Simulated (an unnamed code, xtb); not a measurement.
Species: ZrH, net charge 0, doublet state. The spin state was set by rule; other spins were not relaxed. Both DFT solutions are unrestricted and strongly spin-contaminated: ⟨S²⟩ is 1.36 with SVWN5 and 1.52 with PBE0, far above the value for a pure doublet. SMILES: [ZrH]

Atoms: Zr1, H2. Bonds: Zr1-H2.

Optimised bond lengths (Å) and angles (degrees) at several levels: GFN1-xTB with xtb; SVWN5/def2-TZVP with the unnamed code; PBE0/def2-TZVP with the unnamed code.

```
coordinate  GFN1-xTB  SVWN5/def2-TZVP  PBE0/def2-TZVP
----------  --------  ---------------  --------------
Zr1-H2         1.828            1.817           1.830
```
